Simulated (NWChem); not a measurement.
|  | SMILES | formula | geometry optimised at |
|---|---|---|---|
| A | C[S][Be][Cl] | CH3BeClS | PBE0/def2-SVP |
| B | C=CB(N)O | C2H6BNO | B3LYP/6-31G* (spherical d) |
| C | [OH][Bi]([OH])[TeH] | BiH3TeO2 | PBE0/def2-SVP |
| D | [NH2][Be][SeH] | BeNH3Se | PBE0/def2-SVP |

**Question.** Rank by dipole moment, lowest first, as NWChem gives it at LDA (Slater exchange, VWN5)/def2-SVP; def2 core potentials past Kr. Flexible species stand in one conformer each, which need not be the lowest.

**Answer.** C (1.38 D), A (1.81 D), D (2.27 D), B (2.82 D)
